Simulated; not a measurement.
`C/C([SiH3])=N\[SiH3]` and `C/N=C(\C)[SiH3]` differ in one atom or group.

PBE0-D4/def2-TZVP geometries, multiplicity 1.

```csv
property,`C/C([SiH3])=N\[SiH3]`
size of the dipole moment (PBE/def2-TZVPP) / D,1.80
HOMO–LUMO gap (PBE0/def2-TZVPP) / eV,5.44
LUMO energy (ωB97M-V/def2-TZVPP) / eV,0.94
HOMO–LUMO gap (PBE/def2-TZVPP) / eV,3.14
LUMO energy (B3LYP/def2-TZVPP) / eV,-1.39
size of the dipole moment (B3LYP/def2-TZVPP) / D,1.89
```

Q: What does the change do to each property? (Best estimate.)

A: The calculation gave: 
```json
{"property": "size of the dipole moment (PBE/def2-TZVPP) / D", "`C/N=C(\\C)[SiH3]`": "2.11", "shift": "0.31"}
{"property": "HOMO–LUMO gap (PBE0/def2-TZVPP) / eV", "`C/N=C(\\C)[SiH3]`": "6.24", "shift": "0.80"}
{"property": "LUMO energy (ωB97M-V/def2-TZVPP) / eV", "`C/N=C(\\C)[SiH3]`": "1.58", "shift": "0.64"}
{"property": "HOMO–LUMO gap (PBE/def2-TZVPP) / eV", "`C/N=C(\\C)[SiH3]`": "3.77", "shift": "0.63"}
{"property": "LUMO energy (B3LYP/def2-TZVPP) / eV", "`C/N=C(\\C)[SiH3]`": "-0.83", "shift": "0.56"}
{"property": "size of the dipole moment (B3LYP/def2-TZVPP) / D", "`C/N=C(\\C)[SiH3]`": "2.11", "shift": "0.22"}
```

With PBE0 the HOMO falls by 0.20 eV and the LUMO rises by 0.60 eV, so the gap widens by about 0.80 eV. PBE moves the HOMO by -0.06 eV and ωB97M-V by -0.28 eV. Dipoles are sizes alone; their direction can turn.

B3LYP here is the variant with VWN-RPA as its local correlation; programs differ in this.

Positive LUMOs are unbound, so they and the gaps depend on the basis.

Wall-clock times of runs on species here (14 atoms): PBE0-D4/def2-TZVPP single point (2 runs), 2.1 to 3.5 s each; wB97M-V/def2-TZVPP single point (2 runs), 7.5 to 14 s each; PBE0-D4/def2-TZVP relaxation (2 runs), 21 to 54 s each. They ran on 4 threads of Arm Neoverse V1 or Intel Xeon 6975P-C. The hosts were shared, so the times are rough. The program was a development build.
